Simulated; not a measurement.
Reactions of C₂H₅FOSe, SMILES `C[Se]C(O)F`.

Calculated with an electronic-structure code (gas phase, PBE0-D4/def2-TZVP geometries, no zero-point term in ΔE). CCSD(T)/CBS is the MP2 limit (def2-TZVPP, def2-QZVPP) plus CCSD(T) − MP2 in def2-TZVPP, frozen cores. This one scheme is used for every species, atoms too. Open shells (•) are unrestricted, without spin–orbit coupling. Spin–orbit coupling would lower the free atoms: a little for C, F, O; clearly for Se. Bonds to Se are less sure, by a few kJ/mol each and by 10 to 20 or more in all where they break to atoms, as the def2 sets lack core-valence functions. Scalar relativity is left out up to krypton. One conformer a species, not always the lowest.

| reaction | MP2/CBS(def2) (kJ/mol) |
| --- | --- |
| `C[Se]C(O)F` + `CO[SiH2]F` → `CO[SiH](F)[Se]C` + `OCF` | -113 |
| `C[Se]C(O)F` + H₂O → `C[Se]C(O)O` + H–F | -14 |
| `C[Se]C(O)F` + H₂ → `OC(F)[SeH]` + CH₄ | -68 |
| `C[Se]C(O)F` + PH₃ → `C[Se]P` + `OCF` | -70 |
| `C[Se]C(O)F` + ethane → `CC[Se]C` + `OCF` | -10 |
| `C[Se]C(O)F` + `FBF` → `C[Se]B(F)F` + `OCF` | -99 |
| `C[Se]C(O)F` + `F[C]1(S)[NH][AlH]1` → `CS[C]1(F)[NH][AlH]1` + `OC(F)[SeH]` | -5 |
| `C[Se]C(O)F` → 2 C• + F• + 5 H• + O• + Se• | 3697 |
| `C[Se]C(O)F` + `O[SiH2]O` → `O[SiH2]OC(O)F` + `C[SeH]` | -11 |
| `C[Se]C(O)F` + `CO[SiH3]` → `CO[SiH2][Se]C` + `OCF` | -123 |

(1) Give the CCSD(T)/CBS values in the same order. (An estimate is asked.)

Largest T1 diagnostic: 0.015, for `F[C]1(S)[NH][AlH]1`.

Results:

(1) The program gave: -110, -10, -74, -66, -8, -99, -5, 3616, -19, -118 kJ/mol.

Wall-clock times of runs on species here (2 to 13 atoms): PBE0-D4/def2-TZVPP single point (23 runs), 0.05 to 12 s each on 2 to 4 threads, plus one NVIDIA H100 GPU for 2 of the runs; PBE0-D4/def2-TZVP vibrational analysis (19 runs), 0.15 s to 5.5 min each on 2 to 4 threads. They ran on various AMD EPYC, Arm Neoverse and Intel Xeon processors (where recorded). Some hosts and some GPUs were shared, and the program was a development build.
